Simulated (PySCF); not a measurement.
Cl3Ge (SMILES [Cl][Ge]([Cl])[Cl]), doublet, geometry from GFN2-xTB.

Input for PySCF:
```python
from pyscf import gto, scf, dft

mol = gto.M(
    atom='''
Cl   -1.475620   -1.378687   -0.287449
Ge    0.002188    0.015329    0.530817
Cl   -0.450535    1.951272   -0.387835
Cl    1.922035   -0.601438   -0.323900
''',
    basis='3-21g',
    charge=0,
    spin=1,
    verbose=4,
)

mf = dft.UKS(mol)
mf.xc = 'pbe0'
mf.kernel()
```

What number of basis functions does PBE0/3-21G run with PySCF give?

61

Predict the <S^2> from PBE0/3-21G.

0.753

Give the nuclear repulsion energy at this geometry.

525.9446 Eh

The <S^2> belongs to the state on which the SCF converged, which isn't shown to be the lowest. The nuclear repulsion energy depends only on the geometry and the nuclear charges.
